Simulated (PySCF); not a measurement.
## Electron correlation in At (astatine, neutral)

[Xe] 4f14 5d10 6s1 6p6, 2S determinant (an excited configuration). Calculation: PySCF 2.14, in aug-cc-pVQZ-PP with ECP60MDF (7s7p5d3f2g, 92 functions); scalar relativity through the core potential. Frozen: 5s2 5p6 5d10; 7 electrons correlated.

| level | correlation energy (mhartree) |
| --- | --- |
| CCSD | -272.22 |
| (T) | -275.01 |
| CCSD(T) | -547.23 |

Diagnostics: T1 = 0.086, D1 = 0.2965, largest double amplitude 1.046.

Is a single reference adequate?

Not fully. T1 exceeds 0.03, a sign that the reference determinant is poor. A double-excitation amplitude exceeds 0.15, a sign of near-degeneracy.
